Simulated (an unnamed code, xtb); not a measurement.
One start relaxed at several levels (xtb for GFN2-xTB, else the unnamed code in def2-TZVP; the unnamed code runs unrestricted): FH4O2Si2, drawn as [O][Si@](O)(F)[SiH3].

```xyz
9

O     -0.6174    -0.8341     1.7781
Si    -0.0905     1.0267    -0.8223
F      0.3325    -2.1431    -0.4829
O      2.0612    -0.5577     1.0044
Si     0.4513    -0.7358     0.4386
H     -1.5091    -0.9911     1.3766
H     -1.4710     0.8742    -1.3050
H      0.0167     2.2532    -0.0185
H      0.8263     1.1075    -1.9690
```
Charge 0, spin multiplicity 2.

Bonds are judged by distance (1.2 times the sum of covalent radii, 1.32 for bridging hydrogen, 1.5 where pieces are held stiffly; atoms across a flat four-ring of two O, N, S or halogen bridges, and doubly bridged s-block atoms, are not joined).

The multiplicity alone is fixed; the levels may sit in different spatial states.

```csv
level,first stationary point,lowering from it (kcal/mol),final structure,point group,F–Si bonds (Å),O–Si bonds (Å),O–H bonds (Å),lowest mode (cm⁻¹),"rough cost (core-s, shared machine)"
GFN2-xTB,minimum,0.0,same bonds,C1,1.619,1.510 to 1.616,0.954,51,-
PBE,minimum,0.0,O[Si](F)O[SiH3],C1,1.618,1.634 to 1.664,0.971,26,700
B3LYP (VWN5),minimum,0.0,O[Si](F)O[SiH3],C1,1.606,1.617 to 1.647,0.962,22,1000
```

GFN2-xTB: Another start of this set ends 35.0 kcal/mol lower at this level (O[Si@@H](F)O[SiH2]; C1).
GFN2-xTB: This xTB method has no spin polarisation; the multiplicity only sets the occupations.
PBE: Another start of this set ends 4.00 kcal/mol lower at this level (O[Si@@H](F)O[SiH2]; C1).
PBE, B3LYP (VWN5): At the end point <S²> = 0.75.
B3LYP (VWN5): Another start of this set ends 4.79 kcal/mol lower at this level (O[Si@@H](F)O[SiH2]; C1).
